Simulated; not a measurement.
Gas-phase electronic energies from the program, PBE0-D4/def2-TZVP geometries. CCSD(T)/CBS is the MP2 limit (def2-TZVPP, def2-QZVPP) plus CCSD(T) − MP2 in def2-TZVPP, frozen cores. Functionals use def2-TZVPP. Each species was taken in one conformer, which may not be the lowest. Close contacts that the SMILES don't draw, and that count in the energies: Cl···B 2.28 Å in `B[SiH2][SiH2]Cl`.

Reaction (redistribution): `B[SiH2][SiH2]Cl` + `O[SiH2]O[SiH2]F` → `O[SiH2][SiH2][SiH2]Cl` + `BO[SiH2]F`

Task: Is it downhill or uphill in electronic energy at CCSD(T)/CBS, and by how much? (Best estimate.)

Result: the program gave: Downhill: ΔE = -5.8 kcal/mol.

Task: What do these levels give: PBE-D4, r2SCAN-D4, ωB97X-V, ωB97M-V, MP2/def2-TZVPP, HF/CBS(def2)? (Estimate.)

Result: the program gave: PBE-D4 -6.6, r2SCAN-D4 -5.8, ωB97X-V -6.7, ωB97M-V -4.9, MP2/def2-TZVPP -4.6, HF/CBS(def2) -11.7 kcal/mol.

Largest T1 diagnostic among the species: 0.013.

The D4 term adds +1.3 kcal/mol with B3LYP and +0.6 kcal/mol with PBE0; it sums over pairs of atoms, weighted by their polarisabilities, and B3LYP, whose exchange is more repulsive, gets the larger term. In def2-TZVPP, CCSD(T) changes the Hartree–Fock value by +6.0 kcal/mol (the triples alone add +0.8 kcal/mol) and MP2 changes it by +7.3 kcal/mol.

B3LYP here is the variant with VWN-RPA as its local correlation; programs differ in this.

Wall-clock times of runs on species here (8 to 12 atoms): PBE-D4/def2-TZVPP single point (4 runs), 2.3 to 4.3 s each; wB97X-V/def2-TZVPP single point (4 runs), 7 to 14 s each; MP2/def2-QZVPP single point (4 runs), 15 to 32 s each; CCSD(T)/def2-TZVPP single point (4 runs), 55 s to 6.9 min each. They ran on 2 to 4 threads of Arm Neoverse V1 or Intel Xeon at 2.6 GHz. The hosts were shared with other jobs. The program was a development build.
